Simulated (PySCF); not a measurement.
Isomers of C4H11NOSi.

All values: PBE0/pcSseg-1 (PySCF) at GFN2-xTB geometries, gas phase, one conformer each.

Question: Rank by the lowest IAO charge on any atom, lowest value first.
A. `[CH3:1][O:2][C@@H:3]1[CH2:4][CH2:5][NH:6][SiH2:7]1` with C1–O2–C3–C4 -70°, O2–C3–C4–C5 -154°, C3–C4–C5–N6 41°, C4–C5–N6–Si7 -29°, C5–N6–Si7–C3 7°
B. `[CH2:1]=[N:2][SiH2:3][C@H:4]([CH3:5])[CH2:6][OH:7]` with C1–N2–Si3–C4 122°, N2–Si3–C4–C5 172°, Si3–C4–C6–O7 -67°, C4–C6–O7–H 57°
C. `[CH2:1]=[CH:2][Si@@H:3]([OH:4])[N:5]([CH3:6])[CH3:7]` with C1–C2–Si3–O4 -62°, C2–Si3–O4–H 57°, C2–Si3–N5–C6 -167°

Answer: C (-0.787 e), A (-0.693 e), B (-0.566 e).

Question: Rank by the highest IAO charge on any atom, lowest value first.
A. `[CH2:1]=[N:2][SiH2:3][C@H:4]([CH3:5])[CH2:6][OH:7]` with C1–N2–Si3–C4 122°, N2–Si3–C4–C5 172°, Si3–C4–C6–O7 -67°, C4–C6–O7–H 57°
B. `[CH3:1][O:2][SiH2:3][NH:4][CH:5]1[CH2:6][CH2:7]1` with C1–O2–Si3–N4 -60°, O2–Si3–N4–C5 180°, Si3–N4–C5–C6 -142°
C. `[CH2:1]=[CH:2][Si@@H:3]([OH:4])[N:5]([CH3:6])[CH3:7]` with C1–C2–Si3–O4 -62°, C2–Si3–O4–H 57°, C2–Si3–N5–C6 -167°
D. `[CH2:1]=[CH:2][CH2:3][NH:4][SiH2:5][O:6][CH3:7]` with C1–C2–C3–N4 -129°, C2–C3–N4–Si5 142°, C3–N4–Si5–O6 176°, N4–Si5–O6–C7 176°
E. `[CH3:1][O:2][C@@H:3]1[CH2:4][CH2:5][NH:6][SiH2:7]1` with C1–O2–C3–C4 -70°, O2–C3–C4–C5 -154°, C3–C4–C5–N6 41°, C4–C5–N6–Si7 -29°, C5–N6–Si7–C3 7°

Answer: A (+0.864 e), E (+0.896 e), B (+1.121 e), D (+1.139 e), C (+1.218 e).

Question: Rank by dipole moment, lowest first.
A. `[CH3:1][O:2][SiH2:3][NH:4][CH:5]1[CH2:6][CH2:7]1` with C1–O2–Si3–N4 -60°, O2–Si3–N4–C5 180°, Si3–N4–C5–C6 -142°
B. `[CH2:1]=[CH:2][CH2:3][NH:4][SiH2:5][O:6][CH3:7]` with C1–C2–C3–N4 -129°, C2–C3–N4–Si5 142°, C3–N4–Si5–O6 176°, N4–Si5–O6–C7 176°
C. `[CH3:1][O:2][C@@H:3]1[CH2:4][CH2:5][NH:6][SiH2:7]1` with C1–O2–C3–C4 -70°, O2–C3–C4–C5 -154°, C3–C4–C5–N6 41°, C4–C5–N6–Si7 -29°, C5–N6–Si7–C3 7°
D. `[CH2:1]=[N:2][SiH2:3][C@H:4]([CH3:5])[CH2:6][OH:7]` with C1–N2–Si3–C4 122°, N2–Si3–C4–C5 172°, Si3–C4–C6–O7 -67°, C4–C6–O7–H 57°
E. `[OH:1][Si@H:2]1[CH2:3][CH2:4][CH2:5][NH:6][CH2:7]1` with H–O1–Si2–C3 -176°, O1–Si2–C3–C4 78°, Si2–C3–C4–C5 52°, C3–C4–C5–N6 -68°, C4–C5–N6–C7 70°

Answer: B (0.64 D), E (1.00 D), A (1.54 D), C (1.90 D), D (2.70 D).

All values together:

```tsv
SMILES	μ (D)	HOMO (eV)	LUMO (eV)	lowest IAO charge (e)	highest IAO charge (e)	lowest Hirshfeld charge (e)	highest Hirshfeld charge (e)
CO[C@@H]1CCN[SiH2]1	1.90	-6.54	0.78	-0.693 (N)	+0.896 (Si)	-0.251 (N)	+0.365 (Si)
C=C[Si@@H](O)N(C)C	1.91	-6.35	-0.48	-0.787 (O)	+1.218 (Si)	-0.306 (O)	+0.429 (Si)
C=CCN[SiH2]OC	0.64	-6.62	0.41	-0.693 (N)	+1.139 (Si)	-0.247 (N)	+0.413 (Si)
CO[SiH2]NC1CC1	1.54	-6.86	1.12	-0.696 (N)	+1.121 (Si)	-0.240 (N)	+0.414 (Si)
O[Si@H]1CCCNC1	1.00	-5.74	0.81	-0.791 (O)	+1.106 (Si)	-0.309 (O)	+0.405 (Si)
C=N[SiH2][C@H](C)CO	2.70	-7.24	-1.11	-0.566 (O)	+0.864 (Si)	-0.249 (O)	+0.367 (Si)
```

Conformers: `[CH3:1][O:2][C@@H:3]1[CH2:4][CH2:5][NH:6][SiH2:7]1` with C1–O2–C3–C4 -70°, O2–C3–C4–C5 -154°, C3–C4–C5–N6 41°, C4–C5–N6–Si7 -29°, C5–N6–Si7–C3 7°; `[CH2:1]=[CH:2][Si@@H:3]([OH:4])[N:5]([CH3:6])[CH3:7]` with C1–C2–Si3–O4 -62°, C2–Si3–O4–H 57°, C2–Si3–N5–C6 -167°; `[CH2:1]=[CH:2][CH2:3][NH:4][SiH2:5][O:6][CH3:7]` with C1–C2–C3–N4 -129°, C2–C3–N4–Si5 142°, C3–N4–Si5–O6 176°, N4–Si5–O6–C7 176°; `[CH3:1][O:2][SiH2:3][NH:4][CH:5]1[CH2:6][CH2:7]1` with C1–O2–Si3–N4 -60°, O2–Si3–N4–C5 180°, Si3–N4–C5–C6 -142°; `[OH:1][Si@H:2]1[CH2:3][CH2:4][CH2:5][NH:6][CH2:7]1` with H–O1–Si2–C3 -176°, O1–Si2–C3–C4 78°, Si2–C3–C4–C5 52°, C3–C4–C5–N6 -68°, C4–C5–N6–C7 70°; `[CH2:1]=[N:2][SiH2:3][C@H:4]([CH3:5])[CH2:6][OH:7]` with C1–N2–Si3–C4 122°, N2–Si3–C4–C5 172°, Si3–C4–C6–O7 -67°, C4–C6–O7–H 57°.

Time and hardware: 6 timed runs behind this (PBE0/pcSseg-1 NMR shielding; inputs of 18 atoms) took 29 to 53 s of wall time each (median 51 s), on one thread of Arm Neoverse N1 or Arm Neoverse V1. The hosts were shared with other jobs, which can slow a run.
